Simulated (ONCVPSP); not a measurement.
## Building the ONCV potential for gold (PBE, scalar-relativistic).

* Element: gold
* Generator: ONCVPSP 4.0.1
* Type: optimised norm-conserving Vanderbilt (ONCV)
* Functional: PBE
* Relativity: scalar-relativistic
* Frozen core: [Xe] 4f14
* Valence charge: 11
* Reference configuration: 5d10 6s0.5 (charge +0.5)
* Partial waves: 6s: rc 1.75 bohr, ncon 4, nbas 7, qcut 4.3 1/bohr, 2 projectors, debl 3.2 Ha; p scattering state at 0.04 Ha: rc 1.65 bohr, ncon 4, nbas 8, qcut 4.1 1/bohr, 2 projectors, debl 3.2 Ha; 5d: rc 2.00 bohr, ncon 4, nbas 9, qcut 6.9 1/bohr, 2 projectors, debl 1.4 Ha; f scattering state at 0.02 Ha: rc 2.20 bohr, ncon 5, nbas 8, qcut 4.6 1/bohr, 2 projectors, debl 1.1 Ha
* Local potential: polynomial inside 1.20 bohr (lpopt 5, dvloc0 3 Ha)
* Core correction: Teter function, parameters optimised by the program

All-electron outer shells of the reference configuration (PBE, scalar-relativistic, ld1.x):

```csv
shell,level (eV),outermost node (bohr),outermost maximum (bohr)
5p,-63.91,0.52,0.96
5d,-10.96,0.56,1.21
6s,-9.38,1.11,2.27
```

Problem. Is a potential produced?

Solution. No. ONCVPSP 4.0.1 stopped with "optimize: ERROR ps0norm > uunorm, code will stop": the continuity conditions at rc already need more norm inside rc than the all-electron wave has, so norm conservation cannot be met. It happened in the s channel.

The ONCVPSP run behind this lasted 0.31 s of wall time on one thread (processor not recorded).
